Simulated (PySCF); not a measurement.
Computed with PySCF with B3LYP-D3(BJ)/def2-TZVP // PBE0-D3(BJ)/def2-SVP. Isolated molecules, 0 K electronic values unless said otherwise. B3LYP has the VWN-RPA correlation part, as in Gaussian. Excitations are Tamm–Dancoff values on a coarser integration grid. The basis has no diffuse functions, so Rydberg states are missing or too high.

Reference species: [Al(CH3)3(NH3)] (neutral, multiplicity 1).

```
Quantity                 Result
----------------------  -------
S1 excitation (TDA)     5.27 eV
dipole moment            4.95 D
S1 oscillator strength    0.012
```

After one change: the S1 excitation (TDA) decreases by 0.75 eV; the dipole moment goes up by 2.96 D; the S1 oscillator strength falls by 0.012.

### Question
What was changed between the two runs? The new species is one of these.
(A) [Al(CH3)3(CO)]
(B) [Al(CH3)3(CH3CN)]
(C) [Al(CH3)3(NCH)]
(D) [Al(CH3)3(N(CH3)3)]

### Answer
B, [Al(CH3)3(CH3CN)]
